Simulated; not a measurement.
The radon ion Rn82+, 4 electrons, occupied as [He] 2s1.5 3d0.5 (fractional occupations, a model configuration). Method: scalar-relativistic Kohn-Sham, revPBE, spin-unpolarised, spherical densities, finite nucleus; Fermi nuclear charge, rms radius 5.6915 fm; computed with a radial shooting solver on a logarithmic mesh with Libxc functionals.

Unscreened Slater integrals over Kohn-Sham orbitals (hartree). Empty in this configuration: 2p.

integral      value
F0(3d,3d)    7.3595
F2(3d,3d)    3.8519
F4(3d,3d)    2.5040
F0(3d,2s)    9.0848
G2(3d,2s)    2.6064
F0(3d,1s)    9.5523
G2(3d,1s)  0.078447
F0(3d,2p)    9.1806
F2(3d,2p)    3.0194
G1(3d,2p)    2.9802
G3(3d,2p)    1.7251
F0(2s,2s)    14.877
F0(2s,1s)    21.201
G0(2s,1s)    2.3093
F0(2s,2p)    15.499
G1(2s,2p)    8.8902
F0(1s,1s)    63.821
F0(1s,2p)    22.491
G1(1s,2p)    4.4507
F0(2p,2p)    16.525
F2(2p,2p)    7.8230

Derived for the open shells (J is the average intra-shell exchange parameter used in DFT+U). 3d: Racah B = F2/49 - 5 F4/441 = 0.05022 hartree, C = 35 F4/441 = 0.1987 hartree, C/B = 3.96, F4/F2 = 0.650, J = (F2 + F4)/14 = 0.4540 hartree.

Time and hardware: the calculation behind this took 0.05 s on one thread of Arm Neoverse V2. The host was shared with other jobs.
